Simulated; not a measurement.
# Four-centre ligand exchange

Start structure (CH7AlO2, closed shell), relaxed at PBE0-D4/def2-TZVP:

```xyz
11
angstrom
Al 0.0918 -0.0897 -0.5796
H 0.8893 0.2879 -1.9140
C 0.9889 -1.0287 0.8821
O -1.6347 -0.2813 -0.7600
H -0.0819 2.4519 -0.5963
O -0.3611 1.7707 0.0251
H 1.9726 -0.5963 1.0924
H 0.4124 -1.0024 1.8122
H 1.1580 -2.0831 0.6377
H -2.1145 -1.0679 -0.5123
H -1.3207 1.6391 -0.0873
```

The step: CH₅AlO ([CH3][AlH][OH]) + H₂O → CH₅AlO₂ ([CH3][Al]([OH])[OH]) + H₂; bonds formed: H2–H5; dative contacts that become bonds: Al1–O6; bonds broken: Al1–H2, H5–O6. Basis: def2-TZVPP and def2-QZVPP; cores frozen in the correlated methods. Extrapolation: Hartree–Fock as exp(−7.88 √X), correlation as X^−2.97. Energies below are by CCSD(T) at an estimated basis limit (MP2 extrapolated from triple and quadruple zeta, plus CCSD(T) − MP2 in triple zeta).

**Question.** What are the electronic barrier and the energy of the step, from the start structure to the end structure? (To be estimated.)

**Answer.** The calculation gives: Barrier 0.716 eV; step energy -0.459 eV (downhill); reverse barrier, their difference, 1.175 eV. Barrier and step energy count from the start structure, the reverse barrier from the end structure.

The saddle point: One imaginary mode of 1170i cm⁻¹.
```tsv
pair	start (Å)	saddle (Å)	end (Å)
Al1–O6	2.01	1.86	1.70
H2–H5	2.71	1.08	0.75
Al1–H2	1.60	1.78	2.55
H5–O6	0.96	1.21	2.89
```

Zero-point energy (harmonic, PBE0-D4): ZPE is 2.218 eV at the start and 2.108 eV at the saddle, so the barrier goes from 0.716 to 0.606 eV.

First-order rate constant out of the start structure at 898 K by transition-state theory, with harmonic vibrational free energies alone and no tunnelling: ΔA‡ = 0.724 eV, so k = (kB T/h) exp(−ΔA‡/kB T) ≈ 10^9 s⁻¹ (an order of magnitude at best: rotation, the number of equivalent paths and anharmonicity are left out).

The T1 diagnostic stays at or below 0.012.

The step is the kind of ligand exchange by which a precursor binds to a hydroxyl group, or is hydrolysed, in atomic layer deposition of oxides.

Labels in which every atom is bracketed show which atoms are joined, not bond orders.

For scale, one of the runs: CCSD(T)/def2-TZVPP, 233 basis functions, launched by `dft run in.yaml --threads 4 --pin off --events-out ev --progress --plain --max-ram 9574MiB`. Hardware: 4 CPU threads of an Arm Neoverse V1, shared host. Wall time 89 s; peak host memory 4.2 GiB.
